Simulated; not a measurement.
Reaction (ligand exchange at the Si–C bond): `O[SiH2]/C=C\[SiH2]O` + arsine → `O[SiH2][AsH2]` + `C=C[SiH2]O`

Isolated molecules relaxed with PBE0-D4/def2-TZVP; ΔE leaves out vibrations. CCSD(T)/CBS adds triple-zeta CCSD(T) − MP2 to the extrapolated MP2 energy (def2 sets, frozen cores). DFT in def2-TZVPP. B3LYP here is the variant with VWN-RPA as its local correlation; programs differ in this. For As outer-core shells are correlated without core-valence functions, which leaves a few kJ/mol of doubt a bond. Scalar relativity is left out up to krypton. Each species was taken in one conformer, which may not be the lowest.

Question: Is it downhill or uphill in electronic energy at CCSD(T)/CBS, and by how much? (Estimate.)

Answer: Computed: Downhill: ΔE = -0.19 eV.

Question: What do these levels give: r2SCAN, B3LYP, MP2/def2-TZVPP, SCS-MP2/def2-TZVPP, HF/def2-QZVPP, SCS-MP2/def2-QZVPP? (An estimate is asked.)

Answer: Computed: r2SCAN -0.18, B3LYP -0.21, MP2/def2-TZVPP -0.17, SCS-MP2/def2-TZVPP -0.18, HF/def2-QZVPP -0.28, SCS-MP2/def2-QZVPP -0.19 eV.

Largest T1 diagnostic among the species: 0.012.

In def2-TZVPP, CCSD(T) changes the Hartree–Fock value by +0.13 eV (the triples alone add +0.03 eV) and MP2 changes it by +0.11 eV. The D4 term adds +0.09 eV with B3LYP and +0.05 eV with PBE0; it sums over pairs of atoms, weighted by their polarisabilities, and B3LYP, whose exchange is more repulsive, gets the larger term.

Wall-clock times of runs on species here (4 to 14 atoms): PBE0-D4/def2-TZVPP single point (4 runs), 0.35 to 51 s each on 2 threads, plus one NVIDIA H100 GPU for one of the runs; CCSD(T)/def2-QZVPP single point, 2.5 min on 2 threads. They ran on AMD EPYC 7B13 or AMD EPYC 7R13 (where recorded). Some hosts and some GPUs were shared, and the program was a development build.
